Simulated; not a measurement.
An input meant for Cu3F3 (charge 0, singlet).

```yaml
crystal:
  periodic: [false, false, false]
  atoms:
    - {symbol: Cu, position_ang: [-1.010329, -0.136063, 0.947889]}
    - {symbol: Cu, position_ang: [-0.157271, 0.885556, -1.063691]}
    - {symbol: Cu, position_ang: [1.168658, -0.748918, 0.114623]}
    - {symbol: F, position_ang: [1.555321, 0.209233, -1.460124]}
    - {symbol: F, position_ang: [0.240514, -1.364191, 1.636171]}
    - {symbol: D, position_ang: [-1.796892, 1.154373, -0.174858]}
basis:
  gaussian: {orbitals: def2-TZVP}
magnetization: {spin_polarized: true, initial_magnetization: 0}
hamiltonian: {xc: {name: HF}}
scf: {omitted_lower_state_checks: [starts]}
```

```sh
$ dft run in.yaml --threads 4 --pin off --events-out ev --progress --plain --max-ram 4787MiB
```

Shortened log:

```
Error: YAML parse error: error: line 9 column 16: `D` is not an element symbol (H … Og, case-exact)
 7 |     - {symbol: F, position_ang: [1.555321, 0.209233, -1.460124]}
 8 |     - {symbol: F, position_ang: [0.240514, -1.364191, 1.636171]}
 9 |     - {symbol: D, position_ang: [-1.796892, 1.154373, -0.174858]}
10 | basis:
11 |   gaussian: {orbitals: def2-TZVP}
```

**Question.** What is wrong with this run?

**Answer.** An element symbol is wrong. The program refused the input.

Cost: the run behind this (6 atoms in its input) lasted 0.05 s of wall time on 4 threads of Arm Neoverse V1. The host was shared, and the program was a development build.
